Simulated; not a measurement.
Input:

Input:
```yaml
crystal:
  periodic: [false, false, false]
  atoms:
    - {symbol: F, position_ang: [-0.31727713, -1.92210696, 0.06729578]}
    - {symbol: As, position_ang: [-0.29154349, 0.02051173, 0.07326886]}
    - {symbol: F, position_ang: [1.44153628, -0.10142020, -0.36227777]}
    - {symbol: F, position_ang: [-0.05526635, 1.94831749, 0.02632949]}
basis:
  gaussian:
    orbitals: def2-TZVPD
hamiltonian:
  xc: {name: wB97X}
```

**Question.** Predict the final energy of this closed-shell AsF₃, held at a planar T-shaped (C2v) geometry rather than its pyramidal ground-state structure.

**Answer.** -2535.51556 Eh (wB97X/def2-TZVPD). The basis has 174 functions.
